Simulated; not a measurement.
Isolated molecules relaxed with PBE0-D4/def2-TZVP; ΔE leaves out vibrations. CCSD(T)/CBS is the MP2 limit (def2-TZVPP, def2-QZVPP) plus CCSD(T) − MP2 in def2-TZVPP, frozen cores. Functionals use def2-TZVPP. B3LYP here is the variant with VWN-RPA as its local correlation; programs differ in this. One conformer a species, not always the lowest.

Consider the substitution at a C–C bond: `C=C(F)C(F)(F)F` + `OC(F)F` → `FC(F)OC(F)(F)F` + `C=CF`.

Is it downhill or uphill in electronic energy at CCSD(T)/CBS, and by how much? (An estimate is asked.)

The calculation gave: Uphill: ΔE = +29.3 kJ/mol.

What do these levels give: PBE0-D4, B3LYP-D4, ωB97M-V, PBE, MP2/def2-TZVPP, HF/CBS(def2)? (Best estimate.)

The program gave: PBE0-D4 27.5, B3LYP-D4 27.8, ωB97M-V 25.1, PBE 31.7, MP2/def2-TZVPP 29.2, HF/CBS(def2) 12.5 kJ/mol.

Largest T1 diagnostic among the species: 0.012.

In def2-TZVPP, CCSD(T) changes the Hartree–Fock value by +13.1 kJ/mol (the triples alone add +1.0 kJ/mol) and MP2 changes it by +16.3 kJ/mol. From PBE to PBE0 (25 % exact exchange), in def2-TZVPP and without D4, ΔE moves by −4.0 kJ/mol.

Wall-clock times of runs on species here (6 to 9 atoms): PBE0-D4/def2-TZVPP single point (4 runs), 1.1 to 8 s each; PBE0-D4/def2-TZVP vibrational analysis (3 runs), 30 s to 1.9 min each. They ran on 2 to 4 threads of AMD EPYC 7R13 (where recorded). Some hosts were shared, so the times are rough. The program was a development build.
